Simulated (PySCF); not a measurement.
The PySCF input, for the allyl cation with one C–H bond (C1–H4) stretched to 1.25 times its length:
```python
from pyscf import gto, scf

mol = gto.M(
    atom='''
C    -0.69578971    0.49112172   -0.86544132
C     0.08060792   -0.42817460   -0.19409622
C     0.62606567   -0.12076032    1.03333018
H    -1.24148714    0.20786836   -2.07414456
H    -0.89805254    1.47384322   -0.45108347
H     0.26404721   -1.40257071   -0.63580060
H     1.23943974   -0.83337271    1.57453633
H     0.46160994    0.84446042    1.50199580
''',
    basis='sto-3g',
    charge=1,
    verbose=4,
)

mf = scf.RHF(mol)
mf.kernel()
mo_i, mo_e, stable_i, stable_e = mf.stability(internal=True, external=True, return_status=True, nroots=6, tol=1e-6)
print('internally stable:', stable_i, ' externally stable:', stable_e)
if not stable_e:
    umf = mf.to_uhf() if not hasattr(mf, 'xc') else mf.to_uks()
    umf.scf_summary = {}
    umf.kernel(umf.make_rdm1(mo_e, umf.mo_occ))
```

Task: What does the RHF step of this run (before any UHF follow-up) give for the HOMO-LUMO gap, Mulliken (on the basis functions themselves) charges in atom order, total energy, number of basis functions, HOMO energy, nuclear repulsion energy?

Result: 
```yaml
HOMO-LUMO gap: 12.96 eV
Mulliken (on the basis functions themselves) charges in atom order: C1 0.13, C2 -0.09, C3 0.10, H4 0.20, H5 0.17, H6 0.15, H7 0.19, H8 0.17
total_energy: -114.7711 Eh
number_of_basis_functions: 20
HOMO energy: -17.30 eV
nuclear_repulsion_energy: 64.4802 Eh
# The RHF solution is externally unstable: the UHF follow-up ends lower, at -114.7726 Eh, with <S^2> = 0.24.
```
